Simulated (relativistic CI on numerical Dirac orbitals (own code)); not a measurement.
Line list: Electric-dipole lines, Hs³¹⁺

Calculated at this level of theory: Dirac-Coulomb-Breit CI, orbitals from a KLI potential per configuration, model QED (radiative potential, 1s self-energy scaled to tabulated hydrogen-like ionisation energies), unscaled Slater integrals (own radial code, finite nucleus).

CI space (outside the closed core [Kr] 4d10): 4f14 5s2 5p6 5d9, 4f14 5s2 5p6 5d8 5f, 4f14 5s2 5p5 5d10, 4f14 5s2 5p6 5d8 6s, 4f14 5s2 5p6 5d8 5g, 4f14 5s2 5p5 5d9 5f, 4f14 5s 5p6 5d10, 4f14 5s2 5p6 5d8 6p, 4f14 5s2 5p6 5d7 5f 6s, 4f14 5s2 5p5 5d9 5g, 4f14 5s 5p6 5d9 5f, 4f14 5s2 5p6 5d7 6s 6p, 4f14 5s2 5p6 5d8 6d, 4f14 5s2 5p6 5d7 5f 5g, 4f14 5s2 5p5 5d9 6s, 4f14 5s2 5p6 5d8 6f, 4f14 5s2 5p6 5d8 7s, 4f14 5s2 5p6 5d8 7p, 4f13 5s2 5p6 5d10, 4f14 5p6 5d10 5f, 4f14 5p6 5d10 6p, 4f14 5s2 5p6 5d7 6s2, 4f14 5s2 5p6 5d6 5f 6s2, 4f14 5s2 5p6 5d6 5g 6s2, 4f14 5s2 5p5 5d7 5f 6s2, 4f14 5p6 5d10 6s, 4f14 5p5 5d10 5f 6s. Double excitations out of closed p, d and f shells are left out; levels of such configurations are missing from the list, as are those of other unlisted configurations, and high levels can miss mixing partners.

| λ vac (Å) | Lower | Upper | A (s⁻¹) | log gf | S velocity/length |
| --- | --- | --- | --- | --- | --- |
| 31.452 | 4f14 5s2 5p6 5d9 2D_5/2 [1] | 4f14 5s2 5p5 5d9 6s 2F°_7/2 [213] | 2.02e+12 | 0.38 | 0.83 |
| 35.334 | 4f14 5s2 5p6 5d9 2D_3/2 [2] | 4f14 5s2 5p5 5d10 2P°_1/2 [166] | 1.08e+13 | 0.61 | 0.93 |
| 42.536 | 4f14 5s2 5p6 5d9 2D_5/2 [1] | 4f14 5s2 5p6 5d8 6p 2F°_7/2 [113] | 2.24e+12 | 0.69 | 0.78 |
| 42.563 | 4f14 5s2 5p6 5d9 2D_5/2 [1] | 4f14 5s2 5p6 5d8 6p 2P°_3/2 [112] | 2.13e+12 | 0.36 | 0.78 |
| 42.805 | 4f14 5s2 5p6 5d9 2D_3/2 [2] | 4f14 5s2 5p6 5d8 6p 2D°_3/2 [115] | 3.27e+12 | 0.56 | 0.77 |
| 42.845 | 4f14 5s2 5p6 5d9 2D_5/2 [1] | 4f14 5s2 5p6 5d8 6p 2D°_5/2 [110] | 1.74e+12 | 0.46 | 0.77 |
| 49.946 | 4f14 5s2 5p6 5d9 2D_5/2 [1] | 4f14 5s2 5p6 5d8 5f 2P°_3/2 [88] | 9.00e+12 | 1.13 | 0.70 |
| 49.952 | 4f14 5s2 5p6 5d9 2D_5/2 [1] | 4f14 5s2 5p6 5d8 5f 2F°_7/2 [87] | 3.20e+12 | 0.98 | 0.70 |
| 50.051 | 4f14 5s2 5p6 5d9 2D_5/2 [1] | 4f14 5s2 5p6 5d8 5f 2F°_7/2 [86] | 5.78e+12 | 1.24 | 0.71 |
| 50.097 | 4f14 5s2 5p6 5d9 2D_3/2 [2] | 4f14 5s2 5p6 5d8 5f 2F°_5/2 [104] | 9.53e+12 | 1.33 | 0.71 |
| 50.420 | 4f14 5s2 5p6 5d9 2D_5/2 [1] | 4f14 5s2 5p6 5d8 5f 2D°_5/2 [85] | 8.19e+12 | 1.27 | 0.65 |
| 51.140 | 4f14 5s2 5p6 5d9 2D_3/2 [2] | 4f14 5s2 5p6 5d8 5f 2D°_3/2 [103] | 7.53e+12 | 1.07 | 0.65 |
| 55.078 | 4f14 5s2 5p6 5d9 2D_3/2 [2] | 4f14 5s2 5p6 5d8 5f 2P°_1/2 [94] | 3.55e+12 | 0.51 | 0.60 |
| 58.065 | 4f14 5s2 5p6 5d8 5f 4D°_5/2 [4] | 4f14 5s2 5p6 5d8 5g 2G_7/2 [208] | 8.01e+11 | 0.51 | 0.97 |
| 60.419 | 4f14 5s2 5p6 5d8 5f 4I°_15/2 [15] | 4f14 5s2 5p5 5d9 5f 4H_13/2 [211] | 1.09e+12 | 0.92 | 0.90 |
| 61.050 | 4f14 5s2 5p6 5d8 5f 4H°_11/2 [10] | 4f14 5s2 5p6 5d8 5g 2I_13/2 [181] | 7.07e+11 | 0.74 | 1.24 |
| 61.617 | 4f14 5s2 5p6 5d8 5f 2I°_13/2 [6] | 4f14 5s2 5p6 5d8 5g 2K_15/2 [177] | 1.06e+12 | 0.99 | 1.30 |
| 62.774 | 4f14 5s2 5p6 5d8 5f 4H°_13/2 [18] | 4f14 5s2 5p6 5d8 5g 4I_15/2 [179] | 9.51e+11 | 0.95 | 1.21 |
| 63.083 | 4f14 5s2 5p6 5d8 5f 2I°_13/2 [6] | 4f14 5s2 5p5 5d9 5f 4G_11/2 [165] | 7.63e+11 | 0.74 | 0.88 |
| 63.480 | 4f14 5s2 5p6 5d8 5f 4I°_15/2 [15] | 4f14 5s2 5p6 5d8 5g 4K_17/2 [175] | 1.07e+12 | 1.07 | 1.29 |

Terms are leading LS components. Brackets give the number of a level in order of energy, since labels repeat. The list gives strong lines, with weight on those to low levels, among the lowest 400 of 6144 levels, so that lines to higher ones, which can be the strongest, are missing. Levels whose partners in the same complex of configurations lie outside the list can be far off, and so can their lines. Rates are taken at the computed energies, electric ones in the length gauge. A velocity-to-length ratio far from 1 marks an uncertain rate.

At this charge energies of transitions that change n are usually good to better than 1 %, and those within a shell (Δn = 0) to a few per cent.

Question: From the table, what is the radiative lifetime of 4f14 5s2 5p5 5d9 6s 2F°_7/2?

Answer: The listed rates from this level add up to about 2.02e+12 s⁻¹, 98 % of its decay; with all channels τ = 4.85e-13 s.

LS names give the leading component of a level, which can be under half, so a name can repeat, a term be missing and a line seem to break the LS rules.

The calculation behind this took 5.9 s (wall time) on one thread of AMD EPYC 9R45 (Zen 5). The host was shared with other jobs.
